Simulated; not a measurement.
The numbers below are computed, except where a source is named.
Zn2+, configuration [Ar] 3d10.

Code: a radial shooting solver on a logarithmic mesh with Libxc functionals. Model: scalar-relativistic Kohn-Sham, Wu-Cohen GGA, spin-polarised, spherical densities, finite nucleus; Fermi nuclear charge, rms radius 3.9283 fm.

Energy parts (Ry):
| part | energy |
|---|---|
| total | -3589.02282 |
| kinetic | 3646.14435 |
| electron-nucleus | -8607.46097 |
| Hartree | 1513.52845 |
| exchange-correlation | -141.23465 |

Orbitals (lengths in bohr, moments of r in powers of bohr; <r^-3> diverges for s and p1/2):
orbital  occ.  eigenvalue (Ry)      <r>  <r^-3>   <1/r>
1s          2        -701.4857  0.05032       -   30.22
2s          2        -86.60704   0.2263       -   6.583
2p          6        -75.30831   0.1983   795.0   6.462
3s          2        -11.01506   0.6821       -   2.086
3p          6         -7.65977   0.7142   102.6   1.932
3d         10         -2.26908   0.8792   9.643   1.532
4s          0         -1.67909    2.214       -  0.5883
4p          0         -1.13594    2.707   6.387  0.4739

The highest occupied level is 3d at -30.872 eV. The density falls to 0.001 e/bohr^3 at r = 2.88 bohr. The electron density at the nucleus is 2.53e+04 e/bohr^3 (large components only). Summed over all electrons, <r^2> = 15.27 bohr^2, which gives a Langevin (diamagnetic) susceptibility term of -12.1 x 10^-6 cm^3/mol.

Cost: the run behind this took 0.12 s (wall time) on one thread (processor not recorded).
